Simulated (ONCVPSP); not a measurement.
# Cutoff test, Ra (Z = 88), ONCV

ONCVPSP 4.0.1 input, shortened (lines: element, Z, core and valence counts, functional; n l f; lmax; l rc ep ncon nbas qcut; lloc lpopt rc5 dvloc0; l nproj debl; icmod fcfact rcfact), PBEsol, scalar-relativistic:

```
  Ra 88.00   13    3  -116133      upf
    1    0    2.00
    2    0    2.00
    2    1    6.00
    3    0    2.00
    3    1    6.00
    3    2   10.00
    4    0    2.00
    4    1    6.00
    4    2   10.00
    4    3   14.00
    5    0    2.00
    5    1    6.00
    5    2   10.00
    6    0    2.00
    6    1    6.00
    7    0    1.00
    2
    0    2.30    0.00    4    8    4.30
    1    2.20    0.00    4    9    4.10
    2    2.20    0.35    4    7    4.60
    2    5    2.20    0.00
    0    3    2.30
    1    3    2.00
    2    0    1.90
    2    0.55    0.95
```

In the d channel the program set the typed energies aside and used 0.050 Ha.

Q: For each optimised wave give the share of its norm inside rc, the residual kinetic energy above qcut (Ha) and the cutoffs (Ha) for errors of 10, 1, 0.1 and 0.01 mHa per electron.

A:

```
         wave  norm inside rc  residual KE  10 mHa  1 mHa  0.1 mHa  0.01 mHa
           6s           0.880      1.8e-04     6.0    7.9     12.8      32.8
           7s           0.062      1.1e-04     5.0    7.4      9.5      21.8
s projector 3           0.109      1.7e-03     7.5    9.8     18.8      41.4
           6p           0.612      9.0e-04     4.9    8.5     46.1      57.8
p projector 2           0.093      2.2e-03     6.3    9.7     27.1      61.1
p projector 3           0.096      1.8e-02     9.0   17.1     48.6      87.7
d projector 1           0.079      5.5e-05     2.2    3.3      6.1      32.8
```

The occupied waves need 8.5 Ha and 46 Ha for 1 and 0.1 mHa.

The ONCVPSP run behind this took 7 s (wall time) on one thread (processor not recorded).
